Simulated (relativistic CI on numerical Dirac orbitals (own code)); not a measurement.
Method of calculation: Dirac-Coulomb-Breit CI, KLI orbitals optimised for each configuration, QED by a radiative potential, unscaled Slater integrals (own radial code, finite nucleus).

The strongest absorption lines from the ground level of an ion, among the configurations computed and to levels below about 3100 eV (vacuum wavelength in nm, gf): 1.0516 (0.0044), 1.0562 (0.0049), 1.0597 (0.0021), 1.4155 (1.6), 1.4434 (0.012), 1.4480 (1.7), 1.4936 (0.012), 1.5430 (0.42).

Which ion is it?
A. Nh XC
B. Md LXXVIII
C. Ac LXVI
D. Bh LXXXIV

B. Md LXXVIII has 24 electrons and the ground level 3s2.3p6.3d6 3F_4; the strongest line goes to 3s2.3p5.3d7 3F°_4. The pattern of lines fixes the number of electrons, and along that sequence the line energies rise steadily with the charge (about as its square where n changes within one kind of shell, about linearly where n is kept but much faster in heavy ions where fine structure, which grows about as Z⁴, sets the gap, and irregularly where shells cross), which fixes Z. Configurations outside the model, such as inner-shell arrays, can give stronger lines. At this charge energies of transitions that change n are usually good to better than 1 %, and those within a shell (Δn = 0) to a few per cent.

LS names give the leading component of a level, which can be under half, so a name can repeat, a term be missing and a line seem to break the LS rules.

The calculation behind this took 1.1 s of wall time on one thread (processor not recorded).
